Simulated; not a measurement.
```yaml
crystal:
  periodic: [false, false, false]
  atoms:
    - {symbol: Al, position_ang: [0.111525, -0.806271, 1.013546]}
    - {symbol: H, position_ang: [0.218266, -0.171142, 2.475109]}
    - {symbol: H, position_ang: [0.133871, -2.377205, 0.726127]}
    - {symbol: C, position_ang: [-1.694648, 0.058361, 0.233038]}
    - {symbol: Al, position_ang: [-0.111881, 0.803194, -1.016078]}
    - {symbol: H, position_ang: [-0.135690, 2.375521, -0.736431]}
    - {symbol: H, position_ang: [-0.218804, 0.161057, -2.474561]}
    - {symbol: C, position_ang: [1.695260, -0.055599, -0.231065]}
    - {symbol: H, position_ang: [-2.271881, 0.164964, -0.715206]}
    - {symbol: H, position_ang: [-2.123974, -0.892591, 0.627025]}
    - {symbol: H, position_ang: [-2.015259, 0.873048, 0.910964]}
    - {symbol: H, position_ang: [2.270211, -0.164392, 0.718336]}
    - {symbol: H, position_ang: [2.123021, 0.898124, -0.619906]}
    - {symbol: H, position_ang: [2.019982, -0.867049, -0.910897]}
basis:
  gaussian: {orbitals: cc-pVDZ}
total_charge: -1
magnetization: {spin_polarized: true, initial_magnetization: 1}
hamiltonian: {xc: {name: rPW86-PBE}}
scf: {omitted_lower_state_checks: [starts]}
```

```sh
$ dft run in.yaml --threads 4 --pin off --events-out ev --progress --plain --max-ram 3916MiB
```

Output, abridged:

```
Functional definition: rPW86-PBE
  name "rPW86-PBE"
  cite "Murray, Lee & Langreth, J. Chem. Theory Comput. 5, 2754 (2009) doi:10.1021/ct900365q"
  cite "Perdew, Burke & Ernzerhof, Phys. Rev. Lett. 77, 3865 (1996) doi:10.1103/PhysRevLett.77.3865"
  parent pbe
  exchange = rpw86_x
  correlation = pbe_c
these checks for a lower state are left out or cut short: starts
1446 factors; their error is unknown
mean field evaluation 1: about -15441.3866 eV, gradient 3.9e1 eV
mean field evaluation 2: about -15433.7276 eV, gradient 5.2e1 eV
mean field evaluation 4: about -15449.4246 eV, gradient 1.4e0 eV
mean field evaluation 8: about -15449.3836 eV, gradient 3.8e-2 eV
mean field evaluation 16: about -15449.3836 eV, gradient 3.6e-5 eV
mean field -15449.38361877 eV, -567.7543760216 hartree, gradient 3.6e-5 eV, S^2 0.751387; 0 other end points of the search recorded, 0 dependent functions left out
reference -15449.38377314 eV, -567.7543816945 hartree; 25, 24 occupied and 89, 90 virtual orbitals, 1446 factors
Total energy: -15449.38377314 eV, -567.7543816945 hartree
Checks for a lower state left out: starts
```

Run time 10 s (4 threads of Intel Xeon on a shared host).

The highest occupied level of an anion often lies above zero with these methods, and sets without diffuse functions describe the outer electron poorly.
